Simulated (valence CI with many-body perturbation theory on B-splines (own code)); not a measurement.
## Ac¹⁶⁺: calculated level list

Level of theory: valence CI with perturbative core correlation (CI+MBPT): five valence electrons over a frozen Dirac-Fock core [Xe] 4f14, a basis of 7 s, 7 p, 8 d, 6 f, 4 g, 1 h functions for each j, with the one-electron correlation potential Σ1, the two-electron term Σ2, the three-electron term Σ3, Breit, model QED; selected CI, second order for the rest, scaled by the run's own slope (own B-spline code, finite nucleus).

No measured levels were compared; by estimate terms of the open shell hold to 2 to 4 % of their energy, and close levels can change places. Among the levels kept, up to 390 cm⁻¹ of a level comes from second order outside the variational space, and about a tenth of that is noise between levels of different J, which matters for small intervals. Only levels of the ground parity were solved; by the run's estimate the other parity begins above the list, which can be wrong where configurations are misplaced.

Levels 1 to 31 of 31, with energies above the lowest level, (5d3/2^4 5d5/2) J=5/2. "Leading %" is the weight of the configuration and term that name the level; weights of strongly mixed levels are sums over their largest components and can fall short, so below about 35 % the name and the second component can differ from the true leading terms, or belong to a minority configuration. In the jj column 3d3/2^4 stands for four electrons in 3d with j = 3/2.

| No. | Configuration | Term | J | E (eV) | Leading % | Leading jj | g | Second component |
| --- | --- | --- | --- | --- | --- | --- | --- | --- |
| 1 | 5d5 | 4P | 5/2 | 0.000 | 29 | 5d3/2^4 5d5/2 (86 %) | 1.441 | 22 % 5d5 6S |
| 2 | 5d5 | 6S | 5/2 | 5.088 | 38 | 5d3/2^3 5d5/2^2 (79 %) | 1.313 | 23 % 5d5 2F |
| 3 | 5d5 | 4G | 7/2 | 7.481 | 37 | 5d3/2^3 5d5/2^2 (98 %) | 1.161 | 22 % 5d5 4D |
| 4 | 5d5 | 4D | 3/2 | 7.718 | 42 | 5d3/2^3 5d5/2^2 (96 %) | 1.215 | 31 % 5d5 4P |
| 5 | 5d5 | 4G | 11/2 | 8.020 | 40 | 5d3/2^3 5d5/2^2 (96 %) | 1.129 | 38 % 5d5 2H |
| 6 | 5d5 | 4G | 9/2 | 8.684 | 39 | 5d3/2^3 5d5/2^2 (92 %) | 1.150 | 24 % 5d5 2G |
| 7 | 5d5 | 4D | 5/2 | 9.079 | 35 | 5d3/2^3 5d5/2^2 (84 %) | 1.141 | 21 % 5d5 2D |
| 8 | 5d5 | 4P | 1/2 | 9.485 | 49 | 5d3/2^3 5d5/2^2 (83 %) | 1.800 | 23 % 5d5 2S |
| 9 | 5d5 | 2F | 7/2 | 10.190 | 38 | 5d3/2^3 5d5/2^2 (94 %) | 1.094 | 29 % 5d5 2G |
| 10 | 5d5 | 2D | 5/2 | 12.623 | 32 | 5d3/2^2 5d5/2^3 (78 %) | 1.255 | 22 % 5d5 6S |
| 11 | 5d5 | 2D | 3/2 | 12.651 | 54 | 5d3/2^3 5d5/2^2 (76 %) | 0.783 | 26 % 5d5 4F |
| 12 | 5d5 | 4D | 7/2 | 13.926 | 52 | 5d3/2^2 5d5/2^3 (96 %) | 1.220 | 37 % 5d5 4G |
| 13 | 5d5 | 2I | 11/2 | 14.314 | 53 | 5d3/2^2 5d5/2^3 (97 %) | 1.082 | 44 % 5d5 4G |
| 14 | 5d5 | 4G | 9/2 | 14.627 | 53 | 5d3/2^2 5d5/2^3 (92 %) | 1.149 | 39 % 5d5 2G |
| 15 | 5d5 | 4D | 1/2 | 14.981 | 74 | 5d3/2^2 5d5/2^3 (95 %) | 0.586 | 14 % 5d5 2S |
| 16 | 5d5 | 2I | 13/2 | 15.487 | 99 | 5d3/2^2 5d5/2^3 (99 %) | 1.076 |  |
| 17 | 5d5 | 4P | 3/2 | 15.500 | 52 | 5d3/2^2 5d5/2^3 (94 %) | 1.195 | 32 % 5d5 4F |
| 18 | 5d5 | 2F | 5/2 | 15.746 | 41 | 5d3/2^2 5d5/2^3 (93 %) | 1.015 | 27 % 5d5 4D |
| 19 | 5d5 | 2H | 9/2 | 17.003 | 51 | 5d3/2^2 5d5/2^3 (99 %) | 1.111 | 47 % 5d5 4F |
| 20 | 5d5 | 2G | 7/2 | 17.288 | 61 | 5d3/2^2 5d5/2^3 (98 %) | 0.992 | 34 % 5d5 2F |
| 21 | 5d5 | 4F | 5/2 | 17.505 | 61 | 5d3/2^2 5d5/2^3 (95 %) | 1.046 | 24 % 5d5 2D |
| 22 | 5d5 | 2D | 3/2 | 17.947 | 88 | 5d3/2^2 5d5/2^3 (77 %) | 0.841 | 5 % 5d5 4D |
| 23 | 5d5 | 4P | 1/2 | 18.726 | 35 | 5d3/2^2 5d5/2^3 (72 %) | 1.820 | 34 % 5d5 2S |
| 24 | 5d5 | 2G | 7/2 | 18.864 | 42 | 5d3/2^2 5d5/2^3 (91 %) | 1.051 | 38 % 5d5 2F |
| 25 | 5d5 | 2G | 9/2 | 20.353 | 72 | 5d3/2^2 5d5/2^3 (91 %) | 1.106 | 15 % 5d5 2H |
| 26 | 5d5 | 4P | 5/2 | 21.341 | 36 | 5d3/2 5d5/2^4 (87 %) | 1.259 | 23 % 5d5 2F |
| 27 | 5d5 | 4F | 7/2 | 23.031 | 31 | 5d3/2 5d5/2^4 (97 %) | 1.194 | 30 % 5d5 2F |
| 28 | 5d5 | 2P | 3/2 | 23.045 | 64 | 5d3/2^2 5d5/2^3 (88 %) | 1.157 | 33 % 5d5 2D |
| 29 | 5d5 | 2D | 5/2 | 23.466 | 67 | 5d3/2^2 5d5/2^3 (73 %) | 1.137 | 21 % 5d5 2F |
| 30 | 5d5 | 2H | 11/2 | 23.637 | 59 | 5d3/2 5d5/2^4 (98 %) | 1.072 | 26 % 5d5 2I |
| 31 | 5d5 | 2D | 3/2 | 23.703 | 27 | 5d3/2 5d5/2^4 (86 %) | 0.990 | 25 % 5d5 4D |

The ionisation energy to 5d4 3P_0 of the next ion comes out as 356.54 eV (NIST: 355 ± 3 eV (theoretical)). All 31 levels together are meant to be complete up to 24.651 eV.

Run time: the run behind this took 3.8 min of wall time on one thread of Arm Neoverse V2. The host was shared, so the time is rough.
